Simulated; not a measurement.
## Molecular dynamics of C2H9AlO

Input:

```yaml
crystal:
  periodic: [false, false, false]
  atoms:
    - { symbol: Al, position_ang: [-1.314, -0.3238, 0.9275] }
    - { symbol: C, position_ang: [0.8271, -1.115, 1.1217] }
    - { symbol: H, position_ang: [-2.3267, -1.4015, 0.4928] }
    - { symbol: H, position_ang: [-1.7264, 0.6416, 2.056] }
    - { symbol: H, position_ang: [0.4364, -0.2225, 0.1202] }
    - { symbol: O, position_ang: [-0.1666, 0.583, -0.6823] }
    - { symbol: C, position_ang: [0.1994, 1.3323, -1.8001] }
    - { symbol: H, position_ang: [1.8678, -1.1497, 0.8004] }
    - { symbol: H, position_ang: [0.4628, -2.1486, 1.0978] }
    - { symbol: H, position_ang: [0.8429, -0.7976, 2.1719] }
    - { symbol: H, position_ang: [0.599, 0.6717, -2.5783] }
    - { symbol: H, position_ang: [0.9655, 2.0663, -1.5263] }
    - { symbol: H, position_ang: [-0.6673, 1.8637, -2.2014] }
magnetization:
  spin_polarized: true
basis:
  gaussian: { orbitals: "6-31G" }
hamiltonian:
  xc: pbe
  dispersion: d4
md:
  timestep: 0.5
  n_steps: 150
  ensemble: nve
  temperature: 300.0
  initial_velocities: maxwell_boltzmann
  seed: 70523
```

Command:

```bash
$ dft run input.yaml --threads 1 --pin off --max-ram 2048MiB --backend cpu --events-out ev --progress --plain --runs-dir out
```

It starts from a rough guess of a transition structure, not a stationary point.

Output, in part (step lines, the closing report, with atoms numbered from 0):

```
md step     0: t =     0.00 fs  T =   300.0 K  F+E_penalty+E_count = -10852.17294755 eV  E_kin = 0.426558 eV  conserved = -10851.74638955 eV  (26 SCF iters)
md step     1: t =     0.50 fs  T =   301.0 K  F+E_penalty+E_count = -10852.17442350 eV  E_kin = 0.428035 eV  conserved = -10851.74638870 eV  (29 SCF iters)
md step     2: t =     1.00 fs  T =   306.3 K  F+E_penalty+E_count = -10852.18188042 eV  E_kin = 0.435501 eV  conserved = -10851.74637941 eV  (29 SCF iters)
md step     3: t =     1.50 fs  T =   315.9 K  F+E_penalty+E_count = -10852.19552806 eV  E_kin = 0.449133 eV  conserved = -10851.74639493 eV  (29 SCF iters)
md step     4: t =     2.00 fs  T =   329.6 K  F+E_penalty+E_count = -10852.21516971 eV  E_kin = 0.468690 eV  conserved = -10851.74647945 eV  (29 SCF iters)
[... lines left out ...]
Total energy: -10853.07277421 eV, -398.8430679751 hartree
Atom 0 at    -1.491665    -0.075376     0.659471 Å, force     1.891884     1.721500    -2.338798 eV/Å
Atom 1 at     1.783715    -1.842537     1.708282 Å, force    -1.237512     0.271074     1.043720 eV/Å
Atom 2 at    -2.302579    -1.373722     0.776245 Å, force    -0.744996    -0.912145    -0.558110 eV/Å
Atom 3 at    -1.052117     0.432761     2.058922 Å, force     0.301595     0.655100     0.738967 eV/Å
Atom 4 at     2.521774    -2.526796     1.198428 Å, force    -0.728275     0.783274     0.269696 eV/Å
Atom 5 at    -0.786683     0.698231    -0.896927 Å, force    -0.094187    -0.090033     0.545494 eV/Å
Atom 6 at     0.122248     1.557617    -1.794200 Å, force    -1.442479    -0.616171     2.203901 eV/Å
Atom 7 at     1.544557    -2.224260     2.754249 Å, force     0.235208    -0.094527    -0.993600 eV/Å
Atom 8 at     0.749709    -1.755244     1.181161 Å, force     1.672797    -0.281424     0.403140 eV/Å
Atom 9 at     2.160140    -0.804363     1.932935 Å, force     0.030877    -0.691529    -0.730233 eV/Å
Atom 10 at     0.720224     0.837845    -2.356162 Å, force     0.156411     0.069165    -0.318569 eV/Å
Atom 11 at     0.753832     2.238611    -1.174266 Å, force    -0.067961    -0.430644    -0.134543 eV/Å
Atom 12 at    -0.523322     2.204257    -2.417207 Å, force     0.026638    -0.383640    -0.131066 eV/Å
Dipole moment:     0.170157     0.173168    -0.120662 e Å
```

The steps, from the saved trajectory:

```
time (fs)  T (K)  potential energy less start (eV)  conserved less start (meV/atom)
      0.0    300                             0.000                             0.00
      2.5    347                            -0.067                            -0.02
      5.0    400                            -0.144                            -0.09
      7.5    314                            -0.020                             0.01
     10.0    355                            -0.078                            -0.03
     12.5    444                            -0.206                            -0.06
     15.0    450                            -0.215                            -0.05
     17.5    459                            -0.226                             0.04
     20.0    671                            -0.529                            -0.07
     22.5    816                            -0.735                            -0.05
     25.0    949                            -0.924                            -0.10
     27.5   1016                            -1.019                            -0.05
     30.0   1093                            -1.128                            -0.02
     32.5   1197                            -1.278                            -0.23
     35.0    981                            -0.968                             0.04
     37.5    931                            -0.898                            -0.11
     40.0    855                            -0.789                             0.02
     42.5   1006                            -1.005                            -0.11
     45.0   1053                            -1.071                            -0.05
     47.5   1132                            -1.184                            -0.08
     50.0   1229                            -1.322                            -0.07
     52.5   1267                            -1.376                            -0.06
     55.0   1249                            -1.351                            -0.12
     57.5   1134                            -1.186                            -0.03
     60.0   1088                            -1.122                            -0.09
     62.5    966                            -0.947                             0.00
     65.0    962                            -0.942                            -0.07
     67.5    926                            -0.890                            -0.04
     70.0    888                            -0.837                            -0.05
     72.5    871                            -0.812                            -0.04
     75.0    933                            -0.900                             0.01
```

The run went to its last step. The conserved energy stayed within 0.23 meV per atom of its start (net change 0.0055 meV per atom), so the integration is sound. The system heated up, since it started high on the potential surface and ran downhill. A run of 0.075 ps of so small a system gives no equilibrium averages. The orbitals stay closed-shell, which can raise the energy where a bond breaks towards radicals; this wasn't checked here. Limits of this set-up: no polarisation functions.

The step under study would form Al1–O6, C2–H5 and break Al1–C2, H5–O6. These pairs go: Al1–O6 2.17 → 1.88 Å, C2–H5 1.40 → 1.13 Å, Al1–C2 2.29 → 3.87 Å, H5–O6 1.29 → 5.07 Å. In the last frame they stand as after the step (other bonds may differ from the relaxed reactants and products). It ends as CH4 + CH5AlO. Pairs count as bonded within 1.25 times the sum of covalent radii (0.12 Å more for H–H).

Last frame:

```xyz
13
Properties=species:S:1:pos:R:3
Al -1.492 -0.075 0.659
C 1.784 -1.843 1.708
H -2.303 -1.374 0.776
H -1.052 0.433 2.059
H 2.522 -2.527 1.198
O -0.787 0.698 -0.897
C 0.122 1.558 -1.794
H 1.545 -2.224 2.754
H 0.750 -1.755 1.181
H 2.160 -0.804 1.933
H 0.720 0.838 -2.356
H 0.754 2.239 -1.174
H -0.523 2.204 -2.417
```

The run took 7.6 min on 1 CPU thread of a shared host.
